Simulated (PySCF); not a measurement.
All values below come from PBE-D3(BJ)/def2-TZVP // PBE0-D3(BJ)/def2-SVP in PySCF. Isolated molecules, 0 K electronic values unless said otherwise. One relaxed conformer stands for a flexible species; it need not be the lowest. Excitations are Tamm–Dancoff values on a coarser integration grid. The basis has no diffuse functions, so Rydberg states are missing or too high.

Reference species (SMILES): `c1cc(O)ccc2ccc(c-21)B` (neutral, multiplicity 1).

| Quantity | Result |
|---|---|
| brightest of the four lowest singlets (TDA) | 3.83 eV |
| S1 oscillator strength | 0.000 |

Changed species: `Bc1cc2ccc(O)ccc-2c1`.

**Question.** What does the change do to the brightest of the four lowest singlets (TDA) and S1 oscillator strength?

**Answer.** the brightest of the four lowest singlets (TDA) decreases by 0.45 eV, to 3.38 eV; the S1 oscillator strength is nearly the same.
